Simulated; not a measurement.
Ga(SbMe3)Me3 (C6H18GaSb) was relaxed with PBE-D4 (def2-SVP) in these states: charge +1 doublet, neutral singlet. The geometries follow in no particular order.

In the def2 sets Sb takes a core potential; there is no spin–orbit coupling.

A:

Cartesian coordinates in Å:
```
Ga 0.958 -1.245 -0.328
Sb -0.401 1.101 0.184
C -1.510 1.202 2.032
C 0.872 2.838 0.334
C -1.860 1.733 -1.274
H -1.946 2.215 2.127
H -0.829 1.006 2.881
H -2.320 0.448 2.022
H 1.598 2.691 1.155
H 1.412 2.982 -0.621
H 0.237 3.720 0.544
H -1.373 1.827 -2.263
H -2.675 0.987 -1.330
H -2.271 2.712 -0.962
C -0.791 -2.799 -0.101
H -0.204 -3.710 -0.300
H -1.461 -2.447 -0.902
H -1.079 -2.604 0.945
C 1.978 -1.712 1.299
H 2.407 -2.729 1.203
H 1.360 -1.659 2.215
H 2.811 -0.982 1.389
C 1.218 -1.382 -2.282
H 1.977 -0.622 -2.570
H 0.287 -1.184 -2.847
H 1.604 -2.386 -2.549
```

B:

```xyz
26

Ga   -1.410   -0.379   -1.110
Sb    0.797    0.215    0.607
C     0.582   -0.165    2.739
C     2.705   -0.791    0.308
C     1.545    2.256    0.735
H     1.506    0.117    3.281
H     0.372   -1.240    2.894
H    -0.272    0.425    3.125
H     2.550   -1.884    0.383
H     3.084   -0.553   -0.704
H     3.441   -0.464    1.069
H     1.878    2.580   -0.270
H     0.726    2.919    1.071
H     2.391    2.316    1.447
C    -2.805    0.653   -0.098
H    -3.780    0.568   -0.624
H    -2.563    1.734   -0.033
H    -2.950    0.264    0.930
C    -1.371   -2.376   -0.902
H    -2.204   -2.825   -1.484
H    -1.505   -2.691    0.154
H    -0.428   -2.819   -1.282
C    -0.672    0.419   -2.798
H     0.277   -0.064   -3.110
H    -0.496    1.510   -2.703
H    -1.400    0.274   -3.625
```

Question: Judge from the bond lengths which geometry belongs to which state (an estimate).

Answer: A is the charge +1 doublet (Ga1–C15 2.351 Å, Ga1–Sb2 2.759 Å, Ga1–C19 1.976 Å); B is the neutral singlet (Ga1–C15 2.009 Å, Ga1–Sb2 2.859 Å, Ga1–C19 2.008 Å).

Of two timed runs behind this (PBE-D4/def2-SVP relaxation; inputs of 26 atoms), the shorter took 17 s of wall time and the longer 2.2 min, on 4 threads of Arm Neoverse V2. Launch command: `dft run in.yaml --threads 4 --pin off --events-out ev --progress --plain --max-ram 6963MiB`. The hosts were shared with other jobs. The program was a development build.
